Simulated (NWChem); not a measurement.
```csv
,SMILES,formula,geometry optimised at
A,[NH2][Be][F],BeNH2F,PBE0-D3(BJ)/def2-TZVP
B,[NH2][GeH2][Br],GeNH4Br,PBE0/def2-SVP
C,OB1COC1,C2H5BO2,PBE0/def2-SVP
D,O[Se]I,HSeOI,PBE0/def2-SVP
```

**Question.** Rank by dipole moment, lowest first, as NWChem gives it at TPSS/def2-SVP; def2 core potentials past Kr. Flexible species stand in one conformer each, which need not be the lowest.

**Answer.** D (1.58 D), B (1.95 D), A (2.25 D), C (2.78 D)
